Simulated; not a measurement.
The numbers below are computed, except where a source is named.
All-electron atom: neutral meitnerium in [Hg] 5f14 6p5.75 6d7.25 7s2 (fractional occupations, a model configuration).

Level of theory: scalar-relativistic Kohn-Sham, LDA (Slater exchange, Perdew-Zunger correlation), spin-unpolarised, spherical densities, point nucleus (a radial shooting solver on a logarithmic mesh with Libxc functionals).

Energy parts (hartree):
total: -43680.7940
kinetic: 57309.5977
electron-nucleus: -116039.1368
Hartree: 15677.3079
exchange-correlation: -628.5628

Orbitals (lengths in bohr, moments of r in powers of bohr):
orbital  occ.  eigenvalue (hartree)   <1/r>
1s          2             -6596.778   178.1
2s          2             -1325.206   41.89
2p          6             -1008.535   30.21
3s          2             -352.0734   14.96
3p          6             -267.4176   11.80
3d         10             -214.3012   10.67
4s          2             -98.78633   6.534
4p          6             -71.43124   5.342
4d         10             -51.21724   4.790
4f         14             -31.99944   4.438
5s          2             -24.79989   3.080
5p          6             -15.76845   2.525
5d         10              -8.51039   2.146
5f         14              -1.86020   1.680
6s          2              -4.19209   1.368
6p       5.75              -1.88323   1.043
6d       7.25              -0.23004  0.6605
7s          2              -0.31218  0.4761

The highest occupied level is 6d at -6.260 eV. Summed over all electrons, <r^2> = 81.71 bohr^2, which gives a Langevin (diamagnetic) susceptibility term of -64.7 x 10^-6 cm^3/mol.

Run on one thread of a shared host, so times are rough (Arm Neoverse N1): 0.27 s of CPU time, 0.27 s wall, 14 iterations on 2728 mesh points.
